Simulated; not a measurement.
Geometry (Å), basis def2-TZVP:
```xyz
3

O     -0.09194    -0.02711    -0.06464
H     -0.07509    -0.02177     0.94301
H      0.81060     0.23863    -0.42586
```

Output of a run of the program:

```
Functional definition: wB97X-V
integrals: 0.01 GiB planned
239 factors; their error is unknown
integrals: 0.04 GiB planned
78 factors; integrals over basis functions are off by at most 2.6e-6 eV
mean field: 0.13 GiB planned
mean field evaluation 1: about -2062.2512 eV, gradient 4.1e1 eV
mean field evaluation 2: about -2064.2844 eV, gradient 3.2e1 eV
mean field evaluation 4: about -2067.2903 eV, gradient 1.9e-1 eV
mean field evaluation 8: about -2067.2889 eV, gradient 5.8e-3 eV
mean field -2067.28887038 eV, -75.9714647277 hartree, gradient 3.1e-5 eV, S^2 0.752634; 0 other end points of the search recorded, 0 dependent functions left out
the calculation of the forces begins
reference -2067.28886988 eV, -75.9714647094 hartree; 5, 4 occupied and 38, 39 virtual orbitals, 239 factors
relax step   1: F+E_penalty+E_count = -2067.28887038 eV  Δ(F+E_penalty+E_count) = +0.000e0 eV  max|allowed force component| = 7.904e-2 eV/Å  Δτ_max = 0.0000 Å  (29 SCF iters, accepted)
these checks for a lower state are left out or cut short: starts, cluster_reference, orbital_swaps, neighbouring_geometries, increment
integrals: 0.01 GiB planned
239 factors; their error is unknown
integrals: 0.04 GiB planned
78 factors; integrals over basis functions are off by at most 2.6e-6 eV
mean field: 0.13 GiB planned
mean field evaluation 16: about -2067.2909 eV, gradient 1.2e-4 eV
mean field -2067.28903270 eV, -75.9714706927 hartree, gradient 1.1e-5 eV, S^2 0.752626; 0 other end points of the search recorded, 0 dependent functions left out
the calculation of the forces begins
reference -2067.28903220 eV, -75.9714706745 hartree; 5, 4 occupied and 38, 39 virtual orbitals, 239 factors
relax step   2: F+E_penalty+E_count = -2067.28903270 eV  Δ(F+E_penalty+E_count) = -1.623e-4 eV  max|allowed force component| = 2.398e-2 eV/Å  Δτ_max = 0.0017 Å  (35 SCF iters, accepted)
these checks for a lower state are left out or cut short: starts, cluster_reference, orbital_swaps, neighbouring_geometries, increment
integrals: 0.01 GiB planned
239 factors; their error is unknown
integrals: 0.04 GiB planned
78 factors; integrals over basis functions are off by at most 2.6e-6 eV
mean field: 0.13 GiB planned
mean field -2067.28905122 eV, -75.9714713736 hartree, gradient 1.1e-5 eV, S^2 0.752622; 0 other end points of the search recorded, 0 dependent functions left out
the calculation of the forces begins
reference -2067.28905073 eV, -75.9714713554 hartree; 5, 4 occupied and 38, 39 virtual orbitals, 239 factors
relax step   3: F+E_penalty+E_count = -2067.28905122 eV  Δ(F+E_penalty+E_count) = -1.853e-5 eV  max|allowed force component| = 1.882e-3 eV/Å  Δτ_max = 0.0009 Å  (34 SCF iters, accepted)
integrals: 0.01 GiB planned
239 factors; their error is unknown
integrals: 0.04 GiB planned
78 factors; integrals over basis functions are off by at most 2.6e-6 eV
mean field: 0.13 GiB planned
mean field evaluation 32: about -2067.2909 eV, gradient 7.4e-5 eV
mean field -2067.28905122 eV, -75.9714713736 hartree, gradient 1.1e-5 eV, S^2 0.752622; 1 other end points of the search recorded, 0 dependent functions left out
the calculation of the forces begins
reference -2067.28905073 eV, -75.9714713554 hartree; 5, 4 occupied and 38, 39 virtual orbitals, 239 factors
Total energy: -2067.28905073 eV, -75.9714713554 hartree
Atom 0 at    -0.092145    -0.027169    -0.064789 Å, force    -0.001882    -0.000555    -0.001323 eV/Å
Atom 1 at    -0.073596    -0.021330     0.940928 Å, force     0.000848     0.000250     0.000805 eV/Å
Atom 2 at     0.809312     0.238253    -0.423635 Å, force     0.001033     0.000305     0.000518 eV/Å
Dipole moment:     0.364369     0.107433     0.256193 e Å
```

Write an input that produces this run.

This is not unique; one that fits is 
Input:
```yaml
crystal:
  periodic: [false, false, false]
  atoms:
    - {symbol: O, position_ang: [-0.09193863, -0.02710770, -0.06464349]}
    - {symbol: H, position_ang: [-0.07509175, -0.02177006, 0.94300683]}
    - {symbol: H, position_ang: [0.81060081, 0.23863167, -0.42585893]}
basis:
  gaussian:
    orbitals: def2-TZVP
hamiltonian:
  xc: {name: wB97X-V}
total_charge: 1
magnetization: {spin_polarized: true, initial_magnetization: 1}
relax: {f_tol: 0.003, max_steps: 100}
```
